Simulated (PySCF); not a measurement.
# How methods differ on the excitation energy of Rn²⁺

Rn²⁺ [Xe] 4f14 5d10 6s2 6p4 (3P) → Rn²⁺ [Xe] 4f14 5d10 6s1 6p5 (3P), as a difference of total energies. Computed with PySCF 2.14 in aug-cc-pwCVTZ-PP with ECP60MDF (8s7p6d4f1g, 96 functions), with scalar relativity through the core potential. Correlated levels: valence: 5s2 5p6 5d10 frozen; valence and next inner shell: nothing frozen outside the core potential. The calculations carry no spin-orbit coupling.

```csv
method,excitation energy (cm⁻¹)
UHF,133870
LDA,125840
PBE,124950
PBE0,127540
r2SCAN,126580
TPSSh,126000
BLYP,124490
B97-3,127430
BHandHLYP,129550
MP2 (valence),125930
SCS-MP2 (valence),124760
MP2 (valence and next inner shell),124310
SCS-MP2 (valence and next inner shell),123210
```

Spin-orbit coupling is strong in these open shells (close to jj coupling). The scalar numbers leave it out and a first-order estimate fails, so it can dominate the gap to the real levels.
